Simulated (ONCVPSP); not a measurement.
**Which change was made? (Lr, ONCV)**

* Element: lawrencium (Lr)
* Generator: ONCVPSP 4.0.1
* Type: optimised norm-conserving Vanderbilt (ONCV)
* Functional: PBE
* Relativity: scalar-relativistic
* Frozen core: [Xe] 4f14 5d10 5f14
* Valence charge: 11
* Reference configuration: 6s2 6p6 6d1 7s1.75 (charge +0.25)
* Partial waves: 6s+7s: rc 1.75 bohr, ncon 3, nbas 6, qcut 5.6 1/bohr, 2 projectors; 6p: rc 2.20 bohr, ncon 4, nbas 8, qcut 7.2 1/bohr, 2 projectors, debl 3 Ha; 6d: rc 2.50 bohr, ncon 4, nbas 7, qcut 3.9 1/bohr, 2 projectors, debl 0.6 Ha
* Local potential: polynomial inside 1.60 bohr (lpopt 5, dvloc0 0 Ha)
* Core correction: Teter function, fcfact 5.25, rcfact 1.7

Cutoffs, loose and tight: the cutoffs (Ha) at which the residual kinetic energy of the hardest occupied pseudo-wave falls to 1 and 0.1 mHa per electron. They do not see the model core or the augmentation charge, which bear on the density cutoff. Test errors are all-electron minus pseudo excitation energies from the reference, over the configurations 6s2 6p6 6d1 7s2; 6s2 6p6 6d1 7s1; 6s2 6p6 6d1 7s0; 6s2 6p6 6d1.5 7s1.5; variants that change the core or the reference have their own tests.

The base gives: outcome: generated; cutoff, loose: 14 Ha; cutoff, tight: 22 Ha; bound ghosts: none; GHOST(+) flags above zero: s; largest test error (meV): -233.

**Question.** After one change the result is: outcome: failed: ERROR pspot: first pseudo wave function has node, program will stop. Which change was it?
A. s: qcut 4.1; p: qcut 5.3; d: qcut 2.9
B. s: qcut 7.6; p: qcut 9.8; d: qcut 5.3
C. s: qcut 8.1; p: qcut 10.4; d: qcut 5.7

**Answer.** C. The others give: s: qcut 4.1; p: qcut 5.3; d: qcut 2.9 → outcome: generated; cutoff, loose: 26 Ha; cutoff, tight: 48 Ha; bound ghosts: none; GHOST(+) flags above zero: d; largest test error (meV): -242 | s: qcut 7.6; p: qcut 9.8; d: qcut 5.3 → outcome: generated; cutoff, loose: 21 Ha; cutoff, tight: 26 Ha; bound ghosts: none; GHOST(+) flags above zero: s; largest test error (meV): -220.

Timing: 4 timed runs behind this (1 unconverged or failed) lasted 0.22 to 4.7 s of wall time each, on one thread (processor not recorded).
